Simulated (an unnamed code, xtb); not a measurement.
Species: LuF$_{3}$ (charge 0, singlet). SMILES: [F][Lu]([F])[F]

Atoms: Lu1, F2, F3, F4. Bonds: Lu1-F2, Lu1-F3, Lu1-F4.

Optimised bond lengths (Å) and angles (degrees) at several levels: GFN-FF with xtb; GFN1-xTB with xtb; B3LYP-D3(BJ)/def2-TZVP with the unnamed code.

| coordinate | GFN-FF | GFN1-xTB | B3LYP-D3(BJ)/def2-TZVP |
|---|---|---|---|
| Lu1-F2 | 2.071 | 1.890 | 1.971 |
| F2-Lu1-F3 | 120.0 | 120.0 | 120.0 |
